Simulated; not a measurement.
Saddle point of C4H12GeS, singlet (C₄H₁₂GeS ([CH3][C]([CH3])([CH3])[S][GeH3]) → GeH₄S ([SH][GeH3]) + C₄H₈ (C=C(C)C); bonds formed: S2–H7; bonds broken: S2–C3, C6–H7), PBE0-D4/def2-TZVP structure:

Ge1  (-0.404, -2.570, 1.115)
S2  (-0.353, -1.855, -0.935)
C3  (0.174, 0.929, -0.391)
C4  (-0.436, 1.394, -1.651)
C5  (-0.575, 1.097, 0.868)
C6  (1.515, 0.477, -0.385)
H7  (1.161, -0.657, -0.615)
H8  (-1.783, -2.302, 1.765)
H9  (-0.099, -4.078, 1.233)
H10  (0.643, -1.832, 1.999)
H11  (-1.518, 1.277, -1.658)
H12  (-0.204, 2.467, -1.744)
H13  (0.000, 0.892, -2.515)
H14  (-0.156, 0.503, 1.679)
H15  (-1.636, 0.879, 0.747)
H16  (-0.483, 2.157, 1.151)
H17  (2.128, 0.759, -1.238)
H18  (2.026, 0.463, 0.574)
(Å)

Energies are electronic, without zero-point energy. Barriers and step energies count from the start structure reached by relaxing down the imaginary mode; all methods use the PBE0-D4 structures, on which another method's saddle can fall below an end. Basis: def2-TZVPP, with def2-QZVPP for the basis limit; cores frozen in the correlated methods. Filled d shells of the heavier atoms are correlated. The def2 sets are not built for correlating such inner shells, so the correlated values are less sure here. B3LYP uses VWN-RPA correlation. Extrapolation: Hartree–Fock as exp(−7.88 √X), correlation as X^−2.97.

```tsv
method	barrier (eV)	step energy (eV)
SPW92	?	1.005
PBE-D4	2.129	0.718
BLYP-D4	2.034	0.523
r2SCAN-D4	2.238	0.742
B97M-V	2.282	0.683
PBE0-D4	2.443	0.810
B3LYP-D4	2.295	0.598
r2SCAN0-D4	2.481	0.810
BHLYP-D4	2.592	0.683
CAM-B3LYP-D4	2.535	0.658
wB97X-V	?	0.810
wB97M-V	?	0.745
B2PLYP	2.469	0.620
PBE-QIDH	2.733	0.900
RPA on PBE	2.635	0.738
HF	2.669	0.424
MP2	2.916	0.879
CCSD	2.817	0.712
CCSD(T)	2.720	0.745
```

**Question.** Fill in the withheld barriers. (An estimate is asked for; the value comes from the calculation.)

**Answer.** Computed: SPW92 2.193; wB97M-V 2.616; wB97X-V 2.716 eV. Each is the energy of the saddle less that of the start structure, by the same method.

For comparison, the barrier by CCSD(T) at an estimated basis limit (MP2 extrapolated from triple and quadruple zeta, plus CCSD(T) − MP2 in triple zeta) is 2.686 eV.

The T1 diagnostic stays at or below 0.027. The T1 diagnostic is large here, which may signal multireference character or strong orbital relaxation, so CCSD(T) is less sure.

Labels in which every atom is bracketed show which atoms are joined, not bond orders.

For scale, one of the runs: CCSD(T)/def2-TZVPP, 382 basis functions, launched by `dft run in.yaml --threads 2 --pin off --events-out ev --progress --plain --max-ram 20480MiB --backend cuda --devices 0, --max-vram 18GiB`. Hardware: 2 CPU threads of an AMD EPYC 7R13 and a share of one NVIDIA H100, shared host. Wall time 27 s; peak host memory 1.6 GiB.
